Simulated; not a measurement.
The gradient vanishes at this geometry of Si(SiH3)4.

```xyz
17

Si     0.0000     0.0000     0.0000
Si     2.3371     0.1174    -0.0666
H      2.9155     0.4118     1.2837
H      2.8586    -1.1871    -0.5733
H      2.7464     1.2289    -0.9861
Si     0.1174     2.3371     0.0666
H      0.4118     2.9155    -1.2837
H     -1.1871     2.8586     0.5733
H      1.2289     2.7464     0.9861
Si    -2.3371    -0.1174     0.0666
H     -2.9155    -0.4118    -1.2837
H     -2.7464    -1.2289     0.9861
H     -2.8586     1.1871     0.5733
Si    -0.1174    -2.3371    -0.0666
H     -0.4118    -2.9155     1.2837
H     -1.2289    -2.7464    -0.9861
H      1.1871    -2.8586    -0.5733
```
Charge 0, spin multiplicity 1.

Question: Is this stationary point a minimum or a saddle point for PBE/def2-TZVP, restricted? Give the evidence from the Hessian.

Answer: Saddle of order 2, 1458i, 208i cm⁻¹. Modes (cm⁻¹): 1458i, 208i, 12, 22, 88, 125 (the lowest ones). The lowest imaginary mode moves mainly H3, H7, H15, H11, H9. Stepping along it and relaxing lowers the energy by 77.3 kcal/mol: the bonds are kept, in a shape that is tetrahedral (that point against this one: sorted bond angles differing by up to 71°), and the point group is then Td (minimum).
